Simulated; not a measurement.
# Er(CN)3 in a box, plane waves

DFT PBE, scalar-relativistic, plane waves, PAW, molecule in a box. The geometry was relaxed with Gaussian bases (BP86; Er lcecp-1-SVP with ECP57, C def2-SVP, N def2-SVP).

```yaml
crystal:
  lattice:
    - [14.26, 0.0, 0.0]
    - [0.0, 15.07, 0.0]
    - [0.0, 0.0, 9.0]
  atoms:
    - { symbol: Er, position: [0.43844039, 0.49998806, 0.5], spin: 3.0 }
    - { symbol: C, position: [0.60135554, 0.49998806, 0.5] }
    - { symbol: "N", position: [0.68418443, 0.49998806, 0.5] }
    - { symbol: C, position: [0.35698247, 0.6334937, 0.5] }
    - { symbol: "N", position: [0.31556802, 0.70137027, 0.5] }
    - { symbol: C, position: [0.35698247, 0.36648242, 0.5] }
    - { symbol: "N", position: [0.31556802, 0.2986065, 0.5] }
basis:
  ecutwfc: 420
  ecutrho_ratio: 4
kpoints:
  mp_grid: { grid: [1, 1, 1] }
hamiltonian:
  xc: pbe
scf:
  occupations: { method: gaussian, width: 0.01 }
output:
  forces: true
  eigenvalues: true
  populations: true
  hubbard: { sites: [{ species: Er, l: f }] }
magnetization:
  spin_polarized: true
```

Command:
```sh
dft run input.yaml --threads 2 --pin off --max-ram 5120MiB --backend cpu --events-out ev --progress --plain --runs-dir out
```
It took 30 s on 2 threads of Intel(R) Xeon(R) 6975P-C (Granite Rapids), with other jobs on the host, peak memory 1.5 GiB.

How does the SCF go?


```
SCF iter   1: F=—  HF=-13994.328896 eV  |F-HF|=—  |Δ(HF+E_count)|=         —  Δρ=1.88e-2 (↑1.52e-2 ↓1.88e-2)
Mixer restart at iter 1: flushing history
preconditioner: auto → Resta (q_TF=auto, 1.479 Å⁻¹)  ε∞=1.5  [insulator: Δε(μ)=0.026 eV  Ē_g=7.439 eV  σ=0.010 eV  W_gap=0.93  n_s
spin=Collinear: Resta preconditioning applied to the charge; magnetization (m = ρ↑ − ρ↓) channel mixes plain (no charge-response k
SCF iter   2: F=—  HF=-13989.426725 eV  |F-HF|=—  |Δ(HF+E_count)|=    4.90e0  Δρ=9.13e-3 (↑9.13e-3 ↓8.08e-3)
...
SCF iter  19: F=—  HF=-13987.939296 eV  |F-HF|=—  |Δ(HF+E_count)|=   1.95e-7  Δρ=2.88e-6 (↑2.54e-6 ↓2.88e-6)
SCF iter  20: F=—  HF=-13987.939296 eV  |F-HF|=—  |Δ(HF+E_count)|=   9.42e-9  Δρ=1.01e-6 (↑7.11e-7 ↓1.01e-6)
SCF iter  21: F=—  HF=-13987.939296 eV  |F-HF|=—  |Δ(HF+E_count)|=   6.25e-8  Δρ=6.11e-7 (↑3.64e-7 ↓6.11e-7)
SCF iter  22: F=—  HF=-13987.939296 eV  |F-HF|=—  |Δ(HF+E_count)|=   6.70e-8  Δρ=6.66e-7 (↑1.46e-7 ↓6.66e-7)
SCF iter  23: F=-13987.939296 eV  HF=-13987.939296 eV  |F-HF|=8.95e-8  |Δ(HF+E_count)|=   7.25e-8  Δρ=1.48e-6 (↑4.52e-7 ↓1.48e-6)
```

Which levels lie next to the highest filled one (eV, counted from it)?

Filled: -0.43, -0.40, -0.39, -0.35, -0.32, -0.20, -0.07, -0.06, -0.01, 0.00. Empty: 0.63, 0.64, 0.79, 4.02, 4.23, 4.45, 4.45, 4.64.

How is the f shell of Er1 filled?

Natural occupations, full = 1; up: 1.00, 1.00, 1.00, 1.00, 1.00, 1.00, 1.00; down: 0.07, 0.11, 0.11, 1.00, 1.00, 1.00, 1.00; in all 11.26 e.

What forces are left at this geometry, relaxed with Gaussian bases (eV/Å)?


```
Er  -0.02  0.00 -0.20
C    0.94  0.00  0.09
N   -1.03  0.00 -0.03
C   -0.46  0.80  0.09
N    0.52 -0.89 -0.03
C   -0.46 -0.80  0.09
N    0.52  0.89 -0.03
```

The open shells may stand above their lowest state.

The forces come from the other functional as well as from the basis.

A frequency check found unstable modes (1, the lowest at -19 cm⁻¹), so the relaxed geometry is a saddle point, or these are noise. An lcecp potential fixes the number of 4f electrons, so in runs with it no electron can move into or out of that shell.
